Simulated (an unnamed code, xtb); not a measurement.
**C2H8BNO: 3 structures ranked**

3 gas-phase structures of C2H8BNO, from a drawn sample of its isomers (lower ones may exist). Each was relaxed with GFN2-xTB; where two conformers were screened, the lower at r2SCAN-D4/def2-SVP is listed:

A. `COB(C)N`, a singlet
B. `CNBOC`, a singlet
C. `CCOBN`, a singlet

**Question.** Make a reasoned guess at their ranking by r2SCAN-D4/def2-SVP single-point energy.

**Answer.** Calculated order at r2SCAN-D4/def2-SVP: A (0.0), C (7.8), B (16.7) kcal/mol.

Energies above the lowest of each column, in kcal/mol; the last columns are at B3LYP-D3(BJ)/def2-SVP geometries:

```
structure  GFN2-xTB  HF/STO-3G  r2SCAN-D4/def2-SVP  B3LYP-D3(BJ)/def2-SVP  CCSD(T)/def2-SVP + ΔMP2/def2-TZVPP
        A       6.4        0.0                 0.0                    0.0                                 0.0
        C       0.0        5.9                 7.8                    7.2                                 7.2
        B       2.7        9.2                16.7                   15.1                                17.8
```

CCSD(T)/def2-SVP + ΔMP2/def2-TZVPP puts A lowest; GFN2-xTB picks C. Flexible structures stand in one conformer each, not always the lowest. ΔMP2 is the change of the MP2 energy from the smaller to the larger basis.

Programs: unnamed code, xtb 6.7.1.

Wall time of the runs with 13 atoms in the input: unnamed code (18 runs), 0.22 s to 2.9 min each. They ran on 2 threads of Intel Xeon at 2.7 GHz. Each time covers all that its run computed. The hosts were shared, and the unnamed code was a development build.
